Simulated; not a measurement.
Question: Predict a relaxed structure of Cu(IH)(SH) (C₃H₅CuN₂S), charge 0, singlet, at r2SCAN-D4/def2-SVP.

Answer: 
```xyz
12

Cu    1.420   -0.459    1.521
C     0.119   -0.062    0.248
N    -1.226    0.088    0.427
C    -1.898    0.384   -0.746
C    -0.946    0.429   -1.721
N     0.256    0.156   -1.092
H    -1.662   -0.013    1.336
H    -2.973    0.536   -0.792
H    -1.026    0.628   -2.786
H     1.156    0.117   -1.554
S     2.879   -0.915    3.024
H     3.902   -0.890    2.136
```
Point group Cs (tolerance 0.1 Å). The metal has 2 neighbours: C 1.86 Å, S 2.14 Å. This is one stationary point.

Timing: a run of the r2SCAN-D4/def2-SVP relaxation behind this (12 atoms in its input) took 73 s on 4 threads of Arm Neoverse V2. The host was shared, so the time is rough. The program was a development build.
